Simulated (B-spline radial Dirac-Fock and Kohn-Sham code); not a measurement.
## How the levels of fermium move as electrons are removed

Calculated with an atomic code on a B-spline grid, using relaxed Dirac-Fock hole states (ΔSCF) with Breit and QED corrections and a finite nucleus. Each ion is free and in its tabulated ground configuration. No correlation.

Reference: Fm³²⁺, [Xe] 4f14, with 2p1/2 27639.6 eV, 3s 8195.4 eV, 3p3/2 6392.9 eV, 3d5/2 5474.6 eV, 4d5/2 1941.5 eV, Kα1 (K-L3) 121054.0 eV, Kβ1 (K-M3) 136524.7 eV, Lα1 (L3-M5) 16389.1 eV. Shifts from it, in eV (a dash: the subshell is empty, belongs to an open shell averaged over j, or its hole state is left out as unreliable):

| ion | configuration | 2p1/2 | 3s | 3p3/2 | 3d5/2 | 4d5/2 | Kα1 | Kβ1 | Lα1 |
| --- | --- | --- | --- | --- | --- | --- | --- | --- | --- |
| Fm³³⁺ | [Kr] 4d10 4f14 5s2 5p5 | +53.8 | +50.5 | +50.1 | +50.6 | +46.7 | +3.43 | +6.47 | +2.57 |
| Fm³⁴⁺ | [Kr] 4d10 4f14 5s2 5p4 | +108.3 | +101.5 | +100.7 | +101.8 | +93.9 | +7.03 | +13.23 | +5.14 |
| Fm³⁵⁺ | [Kr] 4d10 4f14 5s2 5p3 | +162.7 | +153.1 | +151.9 | +153.5 | +141.5 | +10.67 | +20.12 | +7.87 |
| Fm³⁶⁺ | [Kr] 4d10 4f14 5s2 5p2 | +219.2 | +205.2 | +203.7 | +205.8 | +189.5 | +14.44 | +27.23 | +10.68 |
| Fm³⁷⁺ | [Kr] 4d10 4f14 5s2 5p1 | +275.7 | +257.9 | +255.9 | +258.6 | +237.9 | +18.32 | +34.56 | +13.56 |
| Fm³⁸⁺ | [Kr] 4d10 4f14 5s2 | +332.8 | +311.1 | +308.7 | +312.0 | +286.8 | +22.31 | +42.10 | +16.53 |
| Fm³⁹⁺ | [Kr] 4d10 4f14 5s1 | +393.4 | +366.4 | +365.0 | +368.8 | +338.7 | +25.46 | +48.74 | +19.52 |
| Fm⁴⁰⁺ | [Kr] 4d10 4f14 | +454.7 | +423.4 | +421.9 | +426.2 | +390.9 | +30.34 | +57.20 | +22.59 |
| Fm⁴¹⁺ | [Kr] 4d10 4f13 | +541.9 | +511.2 | +508.9 | +513.5 | +461.9 | +28.57 | +56.20 | +23.00 |
| Fm⁴²⁺ | [Kr] 4d10 4f12 | +630.7 | +600.4 | +597.2 | +602.2 | +533.7 | +26.75 | +55.29 | +23.52 |

Over this range L2 (2p1/2) moves by +630.7 eV and Kα1 by +26.8 eV: a line is a difference of two levels that shift in the same direction.
